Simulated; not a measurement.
`[SiH3][S][GeH3]` + `COB(F)F` → `FB(F)O[SiH3]` + `C[S][GeH3]` at 500 K and 1 bar (redistribution).

Program: an electronic-structure code. Geometries: PBE0-D4/def2-TZVP. ΔE: electronic, gas phase. CCSD(T)/CBS adds triple-zeta CCSD(T) − MP2 to the extrapolated MP2 energy (def2 sets, frozen cores). For Ge outer-core shells are correlated without core-valence functions, which leaves a few kJ/mol of doubt a bond. Scalar relativity is left out up to krypton. One conformer a species, not always the lowest.

```
          species  CCSD(T)/CBS energy (Eh)  H − E (kJ/mol)  S (J/(mol·K))
`[SiH3][S][GeH3]`              -2766.60510           175.9          412.2
        `COB(F)F`               -339.57759           174.5          363.5
   `FB(F)O[SiH3]`               -590.65048           145.7          396.2
     `C[S][GeH3]`              -2515.55711           202.3          377.6
```

H − E and S are ideal-gas, rigid-rotor, harmonic terms from PBE0-D4/def2-TZVP, for one conformer and one mirror image of each species. 1 Eh = 2625.50 kJ/mol, R = 8.31446 J/(mol·K).

**Question.** By hand: ΔE, ΔH, ΔS and ΔG.

**Answer.** ΔE = (-590.65048) + (-2515.55711) − (-2766.60510) − (-339.57759) = -0.02490 Eh = -65.4 kJ/mol. Δ(H − E) = 145.7 + 202.3 − 175.9 − 174.5 = -2.4, so ΔH = -67.8 kJ/mol. ΔS = 396.2 + 377.6 − 412.2 − 363.5 = -1.9 J/(mol·K). ΔG = -67.8 − 500 × (-1.9)/1000 = -66.8 kJ/mol.

**Question.** By hand: the equilibrium constant, and the temperature at which ΔG would vanish if ΔH and ΔS stayed fixed.

**Answer.** log₁₀ K = −ΔG/(RT ln 10) = 7.0. ΔG = 0 at ΔH/ΔS = 35684 K, far beyond where these terms or the molecules hold.

The number of gas molecules stays the same, so ΔS is small and ΔH decides. A doubt of 5 kJ/mol in ΔE shifts log₁₀ K by 0.5 here. Other conformers and mirror images would add mixing entropy, several J/(mol·K) or more a flexible species. Modes under 60 cm⁻¹, often nearly free rotors, make the harmonic entropy too high. These are equilibria of isolated gas molecules and say nothing of rates. Largest T1 diagnostic: 0.012 (customary marks: 0.02 for closed shells, 0.045 for open ones).

Wall-clock times of runs on species here (8 to 9 atoms): PBE0-D4/def2-TZVP relaxation (4 runs), 13 to 98 s each; PBE0-D4/def2-TZVP vibrational analysis (4 runs), 67 s to 2.2 min each. They ran on 2 threads (processor not recorded). The program was a development build.
